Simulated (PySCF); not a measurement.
Choosing a basis for TDDFT

C₃H₉BO.
InChI=1S/C3H9BO/c1-4(2)3-5/h5H,3H2,1-2H3

TDDFT with PBE0 (PySCF), vertical singlets, core orbitals frozen in the response, spherical d and f functions. Geometry: PBE0-D3(BJ)/def2-SVP, one conformer, isolated molecule.

**Question.** Compare 6-31G*, 6-31+G*, def2-SVP, def2-SVPD, aug-cc-pVDZ, def2-TZVP and def2-TZVPD for this molecule.

**Answer.** 

```
      basis  functions  diffuse  S1 (eV)  S2 (eV)  S3 (eV)  S4 (eV)  S5 (eV)  LUMO (eV)  α (au)
     6-31G*         88       no     6.24     6.36     6.75     8.00     8.59       0.17    47.5
    6-31+G*        108      yes     6.30     6.53     6.58     6.76     7.05      -0.04    53.6
   def2-SVP        115       no     6.18     6.29     6.73     7.50     8.28      -0.03    49.1
  def2-SVPD        175      yes     6.23     6.52     6.72     6.82     7.31      -0.19    57.9
aug-cc-pVDZ        196      yes     6.20     6.42     6.46     6.69     6.93      -0.20    59.2
  def2-TZVP        209       no     6.22     6.47     6.71     7.10     7.65      -0.12    55.7
 def2-TZVPD        269      yes     6.21     6.49     6.55     6.70     7.05      -0.18    59.0
```

States are compared by their number. Against the largest diffuse basis here (def2-TZVPD, itself not a converged limit), sets without diffuse functions differ by up to 0.03 eV in S1 and 1.55 eV in S5; the smaller diffuse sets differ by up to 0.09 and 0.27 eV. State by state, the largest deviation of a set without diffuse functions is S1 0.03, S2 0.21, S3 0.20, S4 1.30, S5 1.55 eV. The same number needn't mean the same state in each row. Against def2-TZVPD the polarisability deviates by -19% in 6-31G*, -9% in 6-31+G*, -17% in def2-SVP, -2% in def2-SVPD, 0% in aug-cc-pVDZ, -6% in def2-TZVP. A single + in a Pople set puts diffuse functions on heavy atoms only.


Wall time of the runs with 14 atoms in the input: TDDFT PBE0/6-31G*, 7.4 s; TDDFT PBE0/6-31+G*, 11 s; TDDFT PBE0/def2-SVP, 16 s; TDDFT PBE0/aug-cc-pVDZ, 30 s; TDDFT PBE0/def2-TZVP, 30 s; TDDFT PBE0/def2-TZVPD, 53 s; TDDFT PBE0/def2-SVPD, 96 s. They ran on one thread of Arm Neoverse V1. This isn't a like-for-like benchmark. The hosts were shared with other jobs.
